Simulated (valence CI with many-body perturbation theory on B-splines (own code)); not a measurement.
The numbers below are computed, except where a source is named.
## Ladder of approximations for Mt⁵⁺

Level of theory: configuration interaction combined with many-body perturbation theory (CI+MBPT): four valence electrons over a frozen Dirac-Fock core [Rn] 5f14, a basis of 9 s, 9 p, 10 d, 8 f, 5 g, 3 h, 1 i functions for each j, with the one-electron correlation potential Σ1 (screened to all orders), the two-electron term Σ2, the three-electron term Σ3, Breit, model QED; selected single and double excitations, second order for the rest, scaled by the run's own slope (own B-spline code, finite nucleus).

No measured levels were compared; by estimate terms of the open shell hold to 2 to 4 % of their energy, and close levels can change places; different configurations can be misplaced against each other by 1,000 to 8,000 cm⁻¹. Core correlation moves these levels by up to 14000 cm⁻¹, and in measured spectra 5 to 20 % of such shifts remained as error; rates that hang on mixing are uncertain with them. The start configuration was taken from a lighter ion of the sequence.

Each rung adds one term. CI alone is the Dirac-Coulomb CI over the frozen core; QED comes last and gives the full result, which names the levels. Energies are above (6d3/2^4) J=0 on the same rung, in cm⁻¹. A blank means that the level has no clear partner on that rung.

Levels are named by their leading jj configuration (3d3/2^4 stands for four electrons in 3d with j = 3/2), which in mixed levels can hold well under half, so a name can repeat and another be missing. Letters in brackets count levels of one name in rising energy.

| Level | CI alone |
| --- | --- |
| (6d3/2^3 6d5/2) J=1 | 14167 |
| (6d3/2^3 6d5/2) J=2 | 22038 |
| (6d3/2^3 6d5/2) J=4 | 24501 |
| (6d3/2^3 6d5/2) J=3 | 25732 |
| (6d3/2^2 6d5/2^2) J=0 | 34753 |
| (6d3/2^2 6d5/2^2) J=2 [a] | 36545 |
| (6d3/2^2 6d5/2^2) J=4 [a] | 38282 |
| (6d3/2^2 6d5/2^2) J=3 [a] | 39707 |
| (6d3/2^2 6d5/2^2) J=1 | 37442 |
| (6d3/2^2 6d5/2^2) J=5 | 43713 |
| (6d3/2^3 7s) J=2 | 41217 |
| (6d3/2^3 7s) J=1 | 43053 |
| (6d3/2^2 6d5/2^2) J=6 | 46540 |
| (6d3/2^2 6d5/2^2) J=3 [b] | 48038 |
| (6d3/2^2 6d5/2^2) J=4 [b] | 48480 |
| (6d3/2^2 6d5/2^2) J=2 [b] | 49308 |

Problem. What do these energies become with core correlation, Breit and QED?

Solution. (6d3/2^3 6d5/2) J=1 16195 (+2028); (6d3/2^3 6d5/2) J=2 24713 (+2675); (6d3/2^3 6d5/2) J=4 27033 (+2532); (6d3/2^3 6d5/2) J=3 28550 (+2818); (6d3/2^2 6d5/2^2) J=0 39860 (+5106); (6d3/2^2 6d5/2^2) J=2 [a] 41624 (+5079); (6d3/2^2 6d5/2^2) J=4 [a] 42866 (+4584); (6d3/2^2 6d5/2^2) J=3 [a] 44217 (+4510); (6d3/2^2 6d5/2^2) J=1 44441 (+6999); (6d3/2^2 6d5/2^2) J=5 48365 (+4651); (6d3/2^3 7s) J=2 48467 (+7250); (6d3/2^3 7s) J=1 50765 (+7712); (6d3/2^2 6d5/2^2) J=6 51374 (+4834); (6d3/2^2 6d5/2^2) J=3 [b] 53298 (+5260); (6d3/2^2 6d5/2^2) J=4 [b] 53876 (+5395); (6d3/2^2 6d5/2^2) J=2 [b] 56175 (+6867).

Problem. How does the ionisation energy move along the ladder, and which term matters most?

Solution. CI alone 64.732, + Σ1 66.355, + Σ2 67.165, + Σ3 67.145, + Breit 67.119, + QED 67.135 eV. The largest step is Σ1, 1.623 eV.

Timing: the calculation behind this needed 7.7 min on one thread of Intel Xeon at 2.3 GHz. The host was shared with other jobs, which can slow a run.
